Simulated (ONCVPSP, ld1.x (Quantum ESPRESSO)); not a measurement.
## Pseudopotentials across the periodic table

Generated with ld1.x 7.5 (TM, RRKJ, ultrasoft, PAW), atompaw 4.2 or ONCVPSP 4.0.1. The cutoff is in Ry: for ld1.x and atompaw files where the sum of valence levels is converged to 10 mRy in a Bessel basis, for ONCV files where the hardest occupied wave has 1 mHa per electron of residual kinetic energy. The error is the largest all-electron minus pseudo excitation energy over each file’s own four to seven test configurations (ionisations up to +4, promotions, holes and added fractions of an electron), all of which were solved. The labels leave out finer settings (local radius, basis sizes, second energies), which also bear on the numbers. Spin-polarised tests are not counted. The rows are a selection from randomly drawn settings: files with unsolved tests, undetermined cutoffs or missed reference levels are left out.

A true bound ghost makes a file unfit for plane-wave use even where its test errors are small: the radial tests pick states by their node count and pass the ghost by.

| element | potential | cutoff (Ry) | largest error (meV) | bound ghosts |
| --- | --- | --- | --- | --- |
| Li | ONCV, PBEsol, scalar-relativistic, rc 1.00/0.95/1.00 (spd), local smoothed, core correction no, reference 1s2 2s1, qcut 17.3/10.7/10.5, projectors 2/2/1 | 120 | +405 | none |
| N | ONCV, PBEsol, non-relativistic, rc 1.00/1.45/1.60 (spd), local smoothed, core correction no, reference 2s1 2p4, qcut 6.4/11.4/5.6, projectors 2/3/3 | 89 | +533 | none |
| Mg | ONCV, PBE, scalar-relativistic, rc 1.35/1.10 (sp), local smoothed, core correction yes, reference 2s2 2p6 3s1, qcut 11.8/9.7, projectors 2/3 | 90 | -1.2 | none |
| Ag | ONCV, PBEsol, fully relativistic, rc 1.75/1.05/1.60 (spd), local smoothed, core correction yes, reference 4s2 4p6 4d10 5s1, qcut 8.7/7.5/10.5, projectors 3/2/2 | 179 | +3.8 | none |
| Lu | ONCV, LDA (Perdew-Zunger), scalar-relativistic, rc 2.00/1.40/1.90/1.20 (spdf), local smoothed, core correction yes, reference 4f14 5s2 5p6 5d1 6s1, qcut 5.3/6.7/5.2/15, projectors 3/3/3/3 | 186 | -7.0 | none |
| Lr | ONCV, LDA (Perdew-Wang 92), scalar-relativistic, rc 2.00/2.90/2.55/1.40 (spdf), local smoothed, core correction no, reference 5f14 6s2 6p6 6d0.5 7s1.5 7p1, qcut 5.6/4.4/4/14.7, projectors 2/3/3/2 | 146 | -9.1 | s |
| Lr | ONCV, PBE, scalar-relativistic, rc 2.30/3.90/2.45/1.30 (spdf), local smoothed, core correction yes, reference 5f13 6d1 7s2 7p1, qcut 2.6/2/4.1/13, projectors 3/3/2/2 | 134 | -542 | s, p, f |

(1) Fill in the row for Mn: ONCV, PBE, scalar-relativistic, rc 1.60/0.90/1.80 (spd), local smoothed, core correction yes, reference 3s2 3p6 3d5 4s1.5, qcut 7.7/11.1/6.8, projectors 2/2/1.

(2) Fill in the row for Se: ONCV, LDA (Perdew-Wang 92), scalar-relativistic, rc 1.00/1.05/1.00 (spd), local d, core correction no, reference 3s2 3p6 3d10 4s2 4p4, qcut 10.6/12.5/12.9, projectors 2/2/0.

(3) Fill in the row for Mo: TM semilocal, LDA (PZ), scalar-relativistic, rc 3.20/2.95/1.55 (spd), local p, core correction yes, reference 4d5 5s1 5p0.

Results:

(1) cutoff 135 Ry, largest error +119 meV, bound ghosts: none.

(2) cutoff 200 Ry, largest error -29 meV, bound ghosts: s.

(3) cutoff 45 Ry, largest error -386 meV, bound ghosts: none.

Run times: 10 timed runs behind this took 1.9 to 13 s of wall time each (median 3.1 s), on one thread (processor not recorded).
